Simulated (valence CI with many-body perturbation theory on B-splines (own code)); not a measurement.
# At62+: one-electron terms

Method: relativistic CI+MBPT: five valence electrons over a frozen Dirac-Fock core [Ar], a basis of 7 s, 7 p, 8 d, 6 f, 4 g, 1 h functions for each j, with the one-electron correlation potential Σ1 (screened to all orders), the two-electron term Σ2, the three-electron term Σ3, Breit, model QED; selected single and double excitations, second order for the rest, scaled by the run's own slope (own B-spline code, finite nucleus).

The last digits are not significant, and no measured levels were compared; by estimate large intervals hold to a few tenths of a per cent, small ones and those within an open d or f shell to about a per cent. Excitations out of the core, of the other parity, are not computed and may begin above about 301 eV (a cautious bound); beyond it only levels of the ground parity were kept, without lifetimes. Only levels of the ground parity were solved; by the run's estimate the other parity begins above the list, which can be wrong where configurations are misplaced.

These are the spectroscopic orbitals of the CI (the correlating ones are not listed), shaped by the core and the other valence electrons. h is the expectation value of the core's Dirac-Fock operator, without the valence repulsion; Σ1 is computed up to l = 3 at one energy for each symmetry, that of its lowest orbital but kept below the first core excitation, so for empty shells it is not the orbital's own correlation shift; Breit and QED include the response of the core.

```
Orbital  h (hartree)  Σ1 (cm⁻¹)  Breit (cm⁻¹)  QED (cm⁻¹)  ⟨r⟩ (bohr)
  4s1/2      -169.57      -8728         27298       21563      0.3073
  5s1/2      -104.29      -3362         13162       10669      0.4996
  6s1/2      -70.572      -1690          7184        5968      0.7407
  4p1/2       -165.6     -11320         43458        2003      0.3007
  5p1/2      -102.31      -4119         21402        1020      0.4956
  6p1/2      -69.455      -2034         11757         579      0.7393
  4p3/2      -155.98     -10008         23277        3442      0.3209
  5p3/2      -97.603      -3882         11714        1760      0.5206
  6p3/2      -66.806      -1962          7361        1004      0.7694
  3d3/2      -278.34     -22393         54190       -3313      0.1401
  4d3/2      -150.78     -11482         20676        -905      0.3002
  5d3/2      -95.068      -4458         10110        -400      0.5059
  3d5/2       -272.8     -19240         29326        -421      0.1444
  4d5/2      -148.63     -10615         11197         130      0.3055
  5d5/2       -93.99      -4048          5448         108      0.5124
  4f5/2         -144     -28839          3685        -794      0.2697
  5f5/2      -91.841     -11213          1621        -374      0.4805
  4f7/2      -143.18     -21150           617        -318      0.2722
  5f7/2      -91.404      -8257           390        -132      0.4834
  5g7/2      -90.117                      339        -121      0.4305
  5g9/2      -89.901                    -21.4         0.8      0.4321
```

Among the shells of the start configuration 3d5, Σ1 is largest in size for 3d3/2, where it is 0.037 % of h.

Lowest root of each symmetry, sizes in configuration state functions:

```
   J  Parity  Roots  Reference  Variational  Second order  Change by selected CI (cm⁻¹)  Change by second order (cm⁻¹)
 1/2    even      4         74        17730          1809                        -24102                             -2
 3/2    even      7        127        25684         74919                        -22089                            -37
 5/2    even     10        152        27055        210262                        -22388                           -119
 7/2    even      7        137        24714         22894                        -21199                           -231
 9/2    even      5        107        25089         18934                        -22051                           -189
11/2    even      3         67        25163         11091                        -20888                            -42
13/2    even      1         35        19638          6560                        -19699                             -9
```

Run time: the run behind this took 60 s on one thread of Intel Xeon at 2.3 GHz. The host was shared with other jobs.
